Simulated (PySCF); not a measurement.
Constitutional and geometric isomers with formula C3H5N. Isolated molecules, 0 K electronic values unless said otherwise. One relaxed conformer stands for each flexible species; it need not be the lowest. Strings in code marks are SMILES.

The four lowest singlet excitations (Tamm–Dancoff). Level of theory: PBE-D3(BJ)/def2-TZVP // PBE0-D4/def2-TZVP in PySCF. Excitations are Tamm–Dancoff values on a coarser integration grid. The basis has no diffuse functions, so Rydberg states are missing or too high.

```csv
state,energy (eV),wavelength (nm),oscillator strength
S1,7.60,163,0.000
S2,7.85,158,0.026
S3,8.03,154,0.001
S4,8.23,151,0.002
```

Question: Which member gives these states?
A. `CCC#N`
B. `C=C=NC`
C. `C#CCN`
D. `NC1C=C1`

Answer: A, `CCC#N`
